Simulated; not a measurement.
Species: Bk+. Configuration: [Rn] 5f9 7s1 (the NIST ground configuration). Method: Dirac Kohn-Sham, exchange-only PBE, spin-unpolarised, spherical densities, point nucleus; open shells fill j = l - 1/2 first; computed with a radial shooting solver on a logarithmic mesh with Libxc functionals.

Spin-orbit splittings of the eigenvalues, e(l+1/2) - e(l-1/2), with zeta = 2 splitting/(2l+1) and mean radii in bohr:

| shell | occ. | splitting (eV) | zeta (eV) | <r> j=l-1/2 | <r> j=l+1/2 |
|---|---|---|---|---|---|
| 2p | 6 | 5003 | 3335 | 0.04175 | 0.05270 |
| 3p | 6 | 1169 | 779.3 | 0.1270 | 0.1467 |
| 3d | 10 | 229.3 | 91.73 | 0.1260 | 0.1317 |
| 4p | 6 | 312.8 | 208.6 | 0.2909 | 0.3288 |
| 4d | 10 | 56.33 | 22.53 | 0.3234 | 0.3344 |
| 4f | 14 | 15.33 | 4.379 | 0.3190 | 0.3243 |
| 5p | 6 | 78.68 | 52.45 | 0.6219 | 0.7024 |
| 5d | 10 | 11.68 | 4.672 | 0.7746 | 0.8026 |
| 5f | 9 | 1.440 | 0.4114 | 1.230 | 1.285 |
| 6p | 6 | 12.05 | 8.034 | 1.494 | 1.770 |

The run behind this took 0.24 s (wall time) on one thread (processor not recorded).
